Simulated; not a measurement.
CH$_{5}$FSeSi (`C[SiH](F)[SeH]`). Total charge 0; spin multiplicity 1.

```xyz
9

C    -0.046   -0.643   -0.979
Si    0.455    0.648    0.250
F    -0.195    2.037   -0.212
Se   -0.173    0.128    2.366
H     0.421   -1.600   -0.737
H    -1.130   -0.779   -0.979
H     0.263   -0.346   -1.985
H     1.919    0.854    0.333
H    -1.514   -0.299    1.943
```

(1) List the harmonic frequencies (cm⁻¹, unscaled) at PBE0-D4/def2-TZVP. (An estimate is asked.)

(2) Is this a minimum?

(3) Give the ideal-gas thermochemistry at 298.15 K and 1 bar (rigid rotor, harmonic oscillator; point group C1, symmetry number 1).

(4) And at 400, 500, 600, 800 and 1000 K?

Answers

(1) The calculation gave: 148, 155, 192, 211, 262, 394, 584, 686, 766, 772, 838, 885, 911, 1279, 1443, 1443, 2241, 2440, 3053, 3139, 3148.

(2) Yes, all 21 modes are real.

(3) Zero-point energy 149.5 kJ/mol; H(298) − E = 169.5 kJ/mol; entropy 343.6 J/(mol·K), of which translation 170.8, rotation 114.3, vibration 58.5; G(298) − E = 67.1 kJ/mol.

(4) 
| T (K) | H − E (kJ/mol) | S (J/mol/K) | G − E (kJ/mol) |
| --- | --- | --- | --- |
| 400 | 180.6 | 375.4 | 30.4 |
| 500 | 192.9 | 402.7 | -8.5 |
| 600 | 206.3 | 427.2 | -50.0 |
| 800 | 235.7 | 469.4 | -139.8 |
| 1000 | 267.8 | 505.2 | -237.4 |

Wall-clock times of runs on this molecule (9 atoms): PBE0-D4/def2-TZVP relaxation, 21 s; PBE0-D4/def2-TZVP vibrational analysis, 1.9 min. They ran on 4 threads of Arm Neoverse V2. The hosts were shared, and the program was a development build.
